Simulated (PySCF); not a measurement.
The multiplicity was assumed; other spin states weren't computed. The geometry has D3d symmetry (within 0.05 Å) and had no frequency check at the DFT level, so a distortion to lower symmetry isn't ruled out.

Delta-SCF ions had no search for a lower state. Excitations are Tamm–Dancoff values on a coarser integration grid. The basis has no diffuse functions, so Rydberg states are missing or too high.

B6N6 cluster started as a hexagonal prism (charge 0, multiplicity 1)

All values below come from PySCF 2.14.0 with ωB97X-D3(BJ)/def2-SVP // PBE0-D3(BJ)/def2-SVP.

The HOMO is -10.87 eV and the dipole moment is 0.000 e·Å. The LUMO is 0.10 eV. The HOMO–LUMO gap is 10.97 eV, the S1 excitation (TDA) is 5.84 eV and the S1 oscillator strength is 0.000. The T1 excitation (TDA) is 5.18 eV, the S1–T1 gap (TDA) is 0.66 eV and the vertical ionisation energy (Delta-SCF) is 10.80 eV. The total energy comes out as -12997.66 eV and the cost is very roughly 13 core-minutes.

```xyz
12

B      1.3396    -0.0022     0.6302
N      0.7789     1.3434     0.8545
B     -0.6677     1.1595     0.6336
N     -1.5525     0.0005     0.8549
B     -0.6700    -1.1598     0.6306
N      0.7762    -1.3472     0.8510
N      1.5525    -0.0005    -0.8550
B      0.6700     1.1598    -0.6306
N     -0.7761     1.3472    -0.8510
B     -1.3396     0.0022    -0.6302
N     -0.7789    -1.3434    -0.8545
B      0.6677    -1.1595    -0.6336
```
